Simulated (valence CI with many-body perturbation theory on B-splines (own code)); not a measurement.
## Energy levels of Cn80+

Computed by relativistic CI+MBPT: four valence electrons over a frozen Dirac-Fock core [Ar] 3d10, a basis of 11 s, 11 p, 10 d, 8 f, 5 g, 2 h functions for each j, with the one-electron correlation potential Σ1 (screened to all orders), the two-electron term Σ2, the three-electron term Σ3, Breit, model QED; selected single and double excitations, second order for the rest, scaled by the run's own slope (own B-spline code, finite nucleus).

The last digits are not significant, and no measured levels were compared; by estimate large intervals hold to a few tenths of a per cent, small ones and those within an open d or f shell to about a per cent. Among the levels kept, up to 630 cm⁻¹ of a level comes from second order outside the variational space, and about a tenth of that is noise between levels of different J, which matters for small intervals. The start configuration was taken from a lighter ion of the sequence.

Levels 1 to 45 of 173, with energies above the lowest level, (4s^2 4p1/2^2) J=0. "Leading %" is the weight of the configuration and term that name the level; weights of strongly mixed levels are sums over their largest components and can fall short. In the jj column 3d3/2^4 stands for four electrons in 3d with j = 3/2. Lifetimes count E1, E2, E3, M1 and M2 decay at the calculated energies, and are blank where another channel may lead or the interval is too uncertain; long ones can be off by a factor of two.

| No. | Configuration | Term | J | E (Ry) | Leading % | Lifetime | g | Second component | Leading jj |
| --- | --- | --- | --- | --- | --- | --- | --- | --- | --- |
| 1 | 4s²4p² | ³P | 0 | 0.00 | 67 |  |  | 33 % 4s²4p² ¹S | 4s^2 4p1/2^2 (100 %) |
| 2 | 4s²4p² | ³P | 1 | 69.64 | 100 | 223 ps | 1.488 |  | 4s^2 4p1/2 4p3/2 (100 %) |
| 3 | 4s²4p² | ¹D | 2 | 70.14 | 66 | 788 ps | 1.153 | 34 % 4s²4p² ³P | 4s^2 4p1/2 4p3/2 (100 %) |
| 4 | 4s4p³ | ³P° | 2 | 85.10 | 49 | 10.7 ps | 1.495 | 24 % 4s4p³ ⁵S° | 4s 4p1/2^2 4p3/2 (99 %) |
| 5 | 4s4p³ | ¹P° | 1 | 86.89 | 30 | 53.3 fs | 1.121 | 28 % 4s4p³ ³D° | 4s 4p1/2^2 4p3/2 (94 %) |
| 6 | 4s²4p4d | ³F° | 2 | 91.30 | 75 | 13.9 ps | 0.749 | 20 % 4s²4p4d ¹D° | 4s^2 4p1/2 4d3/2 (100 %) |
| 7 | 4s²4p4d | ³D° | 1 | 93.91 | 48 | 16.9 fs | 0.839 | 30 % 4s²4p4d ¹P° | 4s^2 4p1/2 4d3/2 (94 %) |
| 8 | 4s²4p4d | ³P° | 2 | 105.18 | 48 | 399 fs | 1.278 | 35 % 4s²4p4d ³D° | 4s^2 4p1/2 4d5/2 (99 %) |
| 9 | 4s²4p4d | ³F° | 3 | 105.37 | 47 | 476 fs | 1.098 | 31 % 4s²4p4d ¹F° | 4s^2 4p1/2 4d5/2 (100 %) |
| 10 | 4s4p²4d | ³D | 1 | 106.94 | 48 | 5.01 ps | 0.472 | 34 % 4s4p²4d ⁵F | 4s 4p1/2^2 4d3/2 (100 %) |
| 11 | 4s4p²4d | ³D | 2 | 107.50 | 30 | 4.75 ps | 1.099 | 15 % 4s4p²4d ³F | 4s 4p1/2^2 4d3/2 (99 %) |
| 12 | 4s4p²4d | ³D | 3 | 120.47 | 39 | 474 fs | 1.325 | 16 % 4s4p²4d ⁵D | 4s 4p1/2^2 4d5/2 (99 %) |
| 13 | 4s4p²4d | ³D | 2 | 121.54 | 26 | 437 fs | 1.040 | 23 % 4s4p²4d ³F | 4s 4p1/2^2 4d5/2 (99 %) |
| 14 | 4s²4p4f | ³G | 3 | 127.85 | 73 | 623 fs | 0.810 | 19 % 4s²4p4f ¹F | 4s^2 4p1/2 4f5/2 (100 %) |
| 15 | 4s²4p4f | ³F | 2 | 128.76 | 45 | 642 fs | 0.877 | 32 % 4s²4p4f ¹D | 4s^2 4p1/2 4f5/2 (99 %) |
| 16 | 4s²4p4f | ³D | 3 | 132.45 | 53 | 1.14 ps | 1.192 | 30 % 4s²4p4f ³F | 4s^2 4p1/2 4f7/2 (99 %) |
| 17 | 4s²4p4f | ³G | 4 | 132.52 | 42 | 1.44 ps | 1.071 | 32 % 4s²4p4f ¹G | 4s^2 4p1/2 4f7/2 (100 %) |
| 18 | 4s²4p² | ³P | 2 | 140.28 | 66 | 22.2 ps | 1.316 | 34 % 4s²4p² ¹D | 4s^2 4p3/2^2 (99 %) |
| 19 | 4s²4p² | ¹S | 0 | 141.45 | 67 | 46.8 ps |  | 32 % 4s²4p² ³P | 4s^2 4p3/2^2 (99 %) |
| 20 | 4s4p²4f | ³F° | 2 | 143.53 | 46 | 508 fs | 0.647 | 30 % 4s4p²4f ⁵G° | 4s 4p1/2^2 4f5/2 (100 %) |
| 21 | 4s4p²4f | ³F° | 3 | 143.77 | 30 | 597 fs | 1.046 | 15 % 4s4p²4f ³G° | 4s 4p1/2^2 4f5/2 (99 %) |
| 22 | 4s4p²4f | ³F° | 4 | 147.88 | 40 | 1.30 ps | 1.242 | 17 % 4s4p²4f ⁵D° | 4s 4p1/2^2 4f7/2 (100 %) |
| 23 | 4s4p²4f | ³F° | 3 | 148.42 | 26 | 1.14 ps | 1.013 | 23 % 4s4p²4f ³G° | 4s 4p1/2^2 4f7/2 (99 %) |
| 24 | 4s4p³ | ³D° | 2 | 153.99 | 50 | 135 fs | 1.547 | 48 % 4s4p³ ⁵S° | 4s 4p1/2 4p3/2^2 (98 %) |
| 25 | 4s4p³ | ³D° | 3 | 155.27 | 98 | 159 fs | 1.315 |  | 4s 4p1/2 4p3/2^2 (98 %) |
| 26 | 4s4p³ | ³P° | 0 | 155.89 | 95 | 70.6 fs |  | 5 % 4s²4p4d ³P° | 4s 4p1/2 4p3/2^2 (95 %) |
| 27 | 4s4p³ | ³P° | 1 | 157.03 | 35 | 38.7 fs | 1.302 | 25 % 4s4p³ ³S° | 4s 4p1/2 4p3/2^2 (96 %) |
| 28 | 4s4p³ | ¹D° | 2 | 157.09 | 71 | 30.3 fs | 1.084 | 14 % 4s4p³ ³D° | 4s 4p1/2 4p3/2^2 (92 %) |
| 29 | 4s4p³ | ³P° | 1 | 157.32 | 31 | 25.1 fs | 1.325 | 29 % 4s4p³ ³S° | 4s 4p1/2 4p3/2^2 (99 %) |
| 30 | 4s²4p4d | ³D° | 2 | 163.14 | 49 | 19.0 fs | 1.048 | 20 % 4s²4p4d ¹D° | 4s^2 4p3/2 4d3/2 (91 %) |
| 31 | 4s²4p4d | ³F° | 3 | 163.30 | 51 | 29.6 fs | 1.063 | 38 % 4s²4p4d ¹F° | 4s^2 4p3/2 4d3/2 (98 %) |
| 32 | 4s²4p4d | ³P° | 0 | 163.40 | 95 | 23.8 fs |  | 5 % 4s4p³ ³P° | 4s^2 4p3/2 4d3/2 (95 %) |
| 33 | 4s²4p4d | ³P° | 1 | 163.42 | 53 | 22.6 fs | 1.078 | 37 % 4s²4p4d ³D° | 4s^2 4p3/2 4d3/2 (95 %) |
| 34 | 4p⁴ | ³P | 2 | 172.45 | 58 | 38.1 fs | 1.302 | 29 % 4p⁴ ¹D | 4p1/2^2 4p3/2^2 (87 %) |
| 35 | 4p⁴ | ¹S | 0 | 173.56 | 55 | 39.2 fs |  | 28 % 4p⁴ ³P | 4p1/2^2 4p3/2^2 (83 %) |
| 36 | 4s²4p4d | ³F° | 4 | 174.30 | 99 | 83.2 ps | 1.236 |  | 4s^2 4p3/2 4d5/2 (99 %) |
| 37 | 4s²4p4d | ¹D° | 2 | 175.09 | 44 | 610 fs | 1.209 | 43 % 4s²4p4d ³P° | 4s^2 4p3/2 4d5/2 (99 %) |
| 38 | 4s4p²4d | ⁵D | 1 | 175.32 | 48 | 1.16 ps | 1.093 | 24 % 4s4p²4d ⁵F | 4s 4p1/2 4p3/2 4d3/2 (100 %) |
| 39 | 4s4p²4d | ⁵D | 0 | 175.37 | 76 | 246 fs |  | 13 % 4s4p²4d ³P | 4s 4p1/2 4p3/2 4d3/2 (91 %) |
| 40 | 4s4p²4d | ⁵F | 2 | 175.41 | 42 | 161 fs | 1.059 | 16 % 4s4p²4d ³F | 4s 4p1/2 4p3/2 4d3/2 (94 %) |
| 41 | 4s4p²4d | ⁵F | 3 | 175.78 | 40 | 706 fs | 1.106 | 35 % 4s4p²4d ³F | 4s 4p1/2 4p3/2 4d3/2 (99 %) |
| 42 | 4s²4p4d | ³D° | 3 | 176.48 | 67 | 235 fs | 1.214 | 31 % 4s²4p4d ¹F° | 4s^2 4p3/2 4d5/2 (98 %) |
| 43 | 4s4p²4d | ³G | 4 | 176.93 | 34 | 4.93 ps | 1.132 | 22 % 4s4p²4d ¹G | 4s 4p1/2 4p3/2 4d3/2 (98 %) |
| 44 | 4s²4p4d | ¹P° | 1 | 176.97 | 61 | 349 fs | 1.072 | 27 % 4s²4p4d ³P° | 4s^2 4p3/2 4d5/2 (99 %) |
| 45 | 4s4p²4d | ³F | 2 | 177.85 | 61 | 40.6 fs | 0.926 | 11 % 4s4p²4d ³P | 4s 4p1/2 4p3/2 4d3/2 (96 %) |

The ionisation energy to 4s²4p ²P°1/2 of the next ion comes out as 7650.1 eV. All 173 levels together are meant to be complete up to 228.06 Ry.

Run time: the calculation behind this needed 2.4 min of wall time on one thread of Arm Neoverse V2. The host was shared with other jobs.
